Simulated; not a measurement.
Program: an electronic-structure code.

Input file:

```yaml
crystal:
  periodic: [false, false, false]
  atoms:
    - { symbol: Sn, position_ang: [0.0, 0.0, 0.0] }
    - { symbol: O, position_ang: [0.0, 0.0, 2.31] }
    - { symbol: H, position_ang: [-0.9095, -0.2814, 2.6471] }
    - { symbol: O, position_ang: [1.8483, 0.0, -0.6527] }
    - { symbol: H, position_ang: [2.1646, -0.9521, -0.7693] }
    - { symbol: H, position_ang: [-0.8195, 1.4198, -0.5794] }
    - { symbol: H, position_ang: [-0.8195, -1.4198, -0.5794] }
    - { symbol: Cl, position_ang: [1.4213, 2.1433, 0.8545] }
    - { symbol: H, position_ang: [0.7379, 1.1128, 2.0705] }
basis:
  gaussian: { orbitals: def2-SVP }
hamiltonian:
  xc: { name: BHLYP }
  dispersion: d4
neb:
  order_check: false
  images: 7
  f_tol: 0.05
  max_iterations: 8
  final_atoms:
    - { symbol: Sn, position: [0.0, 0.0, 0.0] }
    - { symbol: O, position: [0.0, 0.0, 2.31] }
    - { symbol: H, position: [-0.9095, -0.2814, 2.6471] }
    - { symbol: O, position: [1.8483, 0.0, -0.6527] }
    - { symbol: H, position: [2.1646, -0.9521, -0.7693] }
    - { symbol: H, position: [-0.8195, 1.4198, -0.5794] }
    - { symbol: H, position: [-0.8195, -1.4198, -0.5794] }
    - { symbol: Cl, position: [1.4213, 2.1433, 0.8545] }
    - { symbol: H, position: [0.7379, 1.1128, 2.0705] }
  initial_path: idpp
```

Launched with:

```bash
$ dft run input.yaml --threads 2 --pin off --max-ram 3072MiB --backend cpu --events-out ev --progress --plain --runs-dir out
```

**Question.** What does the program answer?

**Answer.** The input was rejected before any iteration.

```
Error: 9 input errors — fix all and re-run
  1. invalid value for `neb.final_atoms`: atom 0 takes position alone, and under basis.gaussian position_ang alone
  2. invalid value for `neb.final_atoms`: atom 1 takes position alone, and under basis.gaussian position_ang alone
  3. invalid value for `neb.final_atoms`: atom 2 takes position alone, and under basis.gaussian position_ang alone
  4. invalid value for `neb.final_atoms`: atom 3 takes position alone, and under basis.gaussian position_ang alone
  5. invalid value for `neb.final_atoms`: atom 4 takes position alone, and under basis.gaussian position_ang alone
  6. invalid value for `neb.final_atoms`: atom 5 takes position alone, and under basis.gaussian position_ang alone
  7. invalid value for `neb.final_atoms`: atom 6 takes position alone, and under basis.gaussian position_ang alone
  8. invalid value for `neb.final_atoms`: atom 7 takes position alone, and under basis.gaussian position_ang alone
  9. invalid value for `neb.final_atoms`: atom 8 takes position alone, and under basis.gaussian position_ang alone
```

Timing: the BHLYP-D4/def2-SVP path search behind this (9 atoms in its input) lasted 0.02 s of wall time on 2 threads of Intel Xeon 6975P-C (Granite Rapids). The host was shared with other jobs. The program was a development build.
